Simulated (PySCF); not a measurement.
# NQR parameters of [PtMe(CO)3]- ([CH3][Pt-](<-[C-]#[O+])(<-[C-]#[O+])<-[C-]#[O+], [C$_{4}$H$_{3}$O$_{3}$Pt]-)

Bonds: Pt1-C2 2.223 Å, Pt1-C6 1.925 Å, Pt1-C8 1.922 Å, Pt1-C10 1.923 Å, C6-O7 1.159 Å, C8-O9 1.159 Å, C10-O11 1.159 Å. C2 carries H3, H4, H5.

Total charge -1.

Level of theory for the field gradients with picture change: PBE0/pcSseg-1 (x2c-TZVPall-2c with s functions decontracted on Pt), spin–orbit X2C-1e with SNSO screening, gas phase, finite nuclei, structure from PBE0-D3(BJ)/def2-SVP (PySCF 2.14.0).

Quadrupole moments (barn): 17O -0.02558.

Q: Give Vzz, the asymmetry η and eQq/h.

A: 
| nucleus | atoms | Vzz (au) | η | eQq/h (MHz) |
| --- | --- | --- | --- | --- |
| 17O | O7/O9/O11 | 0.095 | 0.75 | -0.57 |

Q: What do the heavy atoms' gradients become without picture change?

A: 
```tsv
atoms	with picture change	without
Pt1	-0.389	0.222
```

Vzz in au. Without picture change the untransformed operator acts on decoupled orbitals, whose amplitude near the nucleus is too large, though p and d parts of opposite sign can make the total fall.

The PySCF run behind this (11 atoms in its input) took 7.5 min of wall time on one thread of Intel Xeon Platinum 8488C, with a peak memory of 1.9 GiB. The host was shared with other jobs, which can slow a run.
